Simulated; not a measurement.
Z-matrix (Å, degrees):
```
C
C 1 1.3416
O 1 1.3576 2 125.13
H 2 1.0782 1 123.53 3 0.00
H 2 1.0793 4 117.41 1 180.00
C 3 1.4159 1 117.84 2 0.00
H 6 1.0873 3 106.22 1 -180.00
H 6 1.0939 7 109.60 3 120.12
H 6 1.0939 7 109.60 8 119.77
C 1 1.4620 2 121.99 4 180.00
C 10 1.3310 1 125.05 2 180.00
H 11 1.0813 10 121.33 1 0.00
H 11 1.0816 12 117.67 10 -180.00
H 10 1.0836 11 120.29 12 -180.00
```
Charge 0, spin multiplicity 1.

Method: the program with frozen-core CCSD(T)/cc-pVTZ // B3LYP-D3(BJ)/def2-TZVP. The restricted HF reference is unstable towards unrestricted orbitals.

```json
{
  "HF energy": "-268.90438 Ha",
  "MP2 correlation energy": "-1.05762 Ha"
}
```

Question: Estimate the CCSD correlation energy, the (T) correction, the total energy and the T1 diagnostic.

Answer: 
```yaml
CCSD correlation energy: -1.09997 Ha
"(T) correction": -0.04951 Ha
CCSD(T) total energy: -270.05386 Ha
T1 diagnostic: 0.012
```
